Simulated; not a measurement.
Reactions of CH7OPSi, SMILES `C[SiH2]OP`.

Program: an electronic-structure code. Geometries: PBE0-D4/def2-TZVP. ΔE: electronic, gas phase. CCSD(T)/CBS adds triple-zeta CCSD(T) − MP2 to the extrapolated MP2 energy (def2 sets, frozen cores). This one scheme is used for every species. Functionals use def2-TZVPP. B3LYP here is the variant with VWN-RPA as its local correlation; programs differ in this. def2 core potentials past Kr. For Ga, Sb outer-core shells are correlated without core-valence functions, which leaves a few kJ/mol of doubt a bond. Scalar relativity is left out up to krypton. Each species was taken in one conformer, which may not be the lowest.

| reaction | B3LYP-D4 (kcal/mol) | CCSD/CBS(def2) (kcal/mol) | CCSD(T)/CBS(def2) (kcal/mol) |
| --- | --- | --- | --- |
| `C[SiH2]OP` + `F[SiH2]B[SiH3]` → `F[SiH2]P` + `C[SiH2]OB[SiH3]` | -43.1 | -42.7 | -43.5 |
| `C[SiH2]OP` + `OB(F)F` → `FB(F)OP` + `C[SiH2]O` | 4.3 | 4.3 | 4.4 |
| `C[SiH2]OP` + `[OH][SbH2]` → `P[O][SbH2]` + `C[SiH2]O` | 0.1 | -0.2 | -0.3 |
| `C[SiH2]OP` + `[PH2][GaH2]` → `P[PH][GaH2]` + `C[SiH2]O` | -0.9 | -2.3 | -4.1 |
| `C[SiH2]OP` + `[AlH2][B]([SiH3])[SiH3]` → `C[SiH2][B]([AlH2])[SiH3]` + `[SiH3]OP` | 2.8 | 2.8 | 2.7 |
| `C[SiH2]OP` + `[OH][AlH2]` → `[AlH2][O]P` + `C[SiH2]O` | -0.1 | -0.2 | 0.1 |
| `C[SiH2]OP` + `B1C[SiH2]1` → `CB1C[SiH2]1` + `[SiH3]OP` | 0.0 | 0.5 | 0.8 |
| `C[SiH2]OP` + `N=CF` → `F/C=N/P` + `C[SiH2]O` | 4.9 | 4.9 | 4.4 |
| `C[SiH2]OP` + `CC(C)(C)O` → `COC(C)(C)C` + `[SiH3]OP` | 22.7 | 24.3 | 24.2 |
| `C[SiH2]OP` + `BN[SiH](C)C` → `C[SiH](C)NP` + `BO[SiH2]C` | 1.3 | 1.0 | 1.2 |

Largest T1 diagnostic: 0.015, for `P[O][SbH2]`.

Wall-clock times of runs on species here (5 to 18 atoms): PBE0-D4/def2-TZVPP single point (25 runs), 0.7 to 12 s each on 2 to 4 threads, plus one NVIDIA H100 GPU for 2 of the runs; PBE0-D4/def2-TZVP vibrational analysis (19 runs), 18 s to 3.4 min each on 2 to 4 threads. They ran on various AMD EPYC, Arm Neoverse and Intel Xeon processors (where recorded). Some hosts and some GPUs were shared, and the program was a development build.
